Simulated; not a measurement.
Reactions of `OBBS`.

Computed with an electronic-structure code on PBE0-D4/def2-TZVP structures; ΔE is electronic, products minus reactants. CCSD(T)/CBS adds triple-zeta CCSD(T) − MP2 to the extrapolated MP2 energy (def2 sets, frozen cores). This one scheme is used for every species, atoms too. Functionals use def2-TZVPP. Open shells (•) are unrestricted, without spin–orbit coupling. Spin–orbit coupling would lower the free atoms: a little for B, O, S. Each species was taken in one conformer, which may not be the lowest. Close contacts that the SMILES don't draw, and that count in the energies: S···B 2.14 Å in `BCSBO`.

```json
{"reaction": "`OBBS` + CH₄ → `CBBO` + H₂S", "CCSD/CBS(def2) (kJ/mol)": "105", "PBE-D4 (kJ/mol)": "112"}
{"reaction": "`OBBS` + `N[SiH](O)F` → `NBS` + `OB[SiH](O)F`", "CCSD/CBS(def2) (kJ/mol)": "-24", "PBE-D4 (kJ/mol)": "-36"}
{"reaction": "`OBBS` + `Cl[SiH2][SiH](Cl)Cl` → `SBBCl` + `O[SiH2][SiH](Cl)Cl`", "CCSD/CBS(def2) (kJ/mol)": "46", "PBE-D4 (kJ/mol)": "48"}
{"reaction": "`OBBS` + `NCS` → `OBNCS` + `BS`", "CCSD/CBS(def2) (kJ/mol)": "-142", "PBE-D4 (kJ/mol)": "-142"}
{"reaction": "`OBBS` → 2 B• + 4 H• + O• + S•", "CCSD/CBS(def2) (kJ/mol)": "2847", "PBE-D4 (kJ/mol)": "2969"}
{"reaction": "`OBBS` + CH₃NH₂ → `CNBS` + `BO`", "CCSD/CBS(def2) (kJ/mol)": "-142", "PBE-D4 (kJ/mol)": "-136"}
{"reaction": "`OBBS` + CH₃OH → `COBO` + `BS`", "CCSD/CBS(def2) (kJ/mol)": "-164", "PBE-D4 (kJ/mol)": "-154"}
{"reaction": "`OBBS` + `BCS` → `BCSBO` + `BS`", "CCSD/CBS(def2) (kJ/mol)": "-118", "PBE-D4 (kJ/mol)": "-138"}
{"reaction": "`OBBS` + H–F → `FBS` + `BO`", "CCSD/CBS(def2) (kJ/mol)": "-145", "PBE-D4 (kJ/mol)": "-138"}
{"reaction": "`OBBS` + H₂O → `OBO` + `BS`", "CCSD/CBS(def2) (kJ/mol)": "-159", "PBE-D4 (kJ/mol)": "-152"}
```

Q: Give the CCSD(T)/CBS values in the same order. (Best estimate.)

A: the program gave: 108, -25, 46, -144, 2890, -143, -163, -128, -143, -157 kJ/mol.

Largest T1 diagnostic: 0.016, for `OBBS`.

Wall-clock times of runs on species here (2 to 11 atoms): PBE-D4/def2-TZVPP single point (24 runs), 0.2 to 3.3 s each on 2 to 4 threads; PBE0-D4/def2-TZVPP single point (24 runs), 0.15 to 4.9 s each on 2 to 4 threads; CCSD(T)/def2-TZVPP single point (24 runs), 0.25 s to 2.9 min each on 2 to 4 threads, plus one NVIDIA H100 GPU for one of the runs; PBE0-D4/def2-TZVP vibrational analysis (21 runs), 0.8 s to 2.6 min each on 2 to 4 threads. They ran on various AMD EPYC, Arm Neoverse and Intel Xeon processors (where recorded). Some hosts and some GPUs were shared, so the times are rough. The program was a development build.
